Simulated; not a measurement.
`COB(F)F` + HBr → `FB(F)Br` + CH₃OH at 298.15 K and 1 bar (ligand exchange at a B–O bond).

Program: an electronic-structure code. Geometries: PBE0-D4/def2-TZVP. ΔE: electronic, gas phase. CCSD(T)/CBS adds triple-zeta CCSD(T) − MP2 to the extrapolated MP2 energy (def2 sets, frozen cores). This one scheme is used for every species. For Br outer-core shells are correlated without core-valence functions, which leaves a few kJ/mol of doubt a bond. Scalar relativity is left out up to krypton. Each species was taken in one conformer, which may not be the lowest.

| species | CCSD(T)/CBS energy (Eh) | H − E (kJ/mol) | S (J/(mol·K)) |
| --- | --- | --- | --- |
| `COB(F)F` | -339.57759 | 155.9 | 316.6 |
| HBr | -2573.91920 | 24.6 | 198.6 |
| `FB(F)Br` | -2797.85348 | 40.0 | 287.4 |
| CH₃OH | -115.61712 | 146.3 | 238.2 |

H − E and S are ideal-gas, rigid-rotor, harmonic terms from PBE0-D4/def2-TZVP, for one conformer and one mirror image of each species. 1 Eh = 2625.50 kJ/mol, R = 8.31446 J/(mol·K).

Problem. By hand: ΔE, ΔH, ΔS and ΔG.

Solution. ΔE = (-2797.85348) + (-115.61712) − (-339.57759) − (-2573.91920) = 0.02619 Eh = 68.8 kJ/mol. Δ(H − E) = 40.0 + 146.3 − 155.9 − 24.6 = 5.8, so ΔH = 74.6 kJ/mol. ΔS = 287.4 + 238.2 − 316.6 − 198.6 = 10.4 J/(mol·K). ΔG = 74.6 − 298.15 × (10.4)/1000 = 71.5 kJ/mol.

Problem. By hand: the equilibrium constant, and the temperature at which ΔG would vanish if ΔH and ΔS stayed fixed.

Solution. log₁₀ K = −ΔG/(RT ln 10) = -12.5. ΔG = 0 at ΔH/ΔS = 7173 K, far beyond where these terms or the molecules hold.

The number of gas molecules stays the same, so ΔS is small and ΔH decides. A doubt of 5 kJ/mol in ΔE shifts log₁₀ K by 0.9 here. Other conformers and mirror images would add mixing entropy, several J/(mol·K) or more a flexible species. Modes under 60 cm⁻¹, often nearly free rotors, make the harmonic entropy too high. These are equilibria of isolated gas molecules and say nothing of rates. Largest T1 diagnostic: 0.012 (customary marks: 0.02 for closed shells, 0.045 for open ones).

Wall times of runs on species here (2 to 8 atoms): PBE0-D4/def2-TZVP relaxation (4 runs), 2.5 to 45 s each; PBE0-D4/def2-TZVP vibrational analysis (4 runs), 3.5 s to 1.9 min each. They ran on 2 to 4 threads of AMD EPYC 7R13 or Arm Neoverse N1 (where recorded). Some hosts were shared, so the times are rough. The program was a development build.
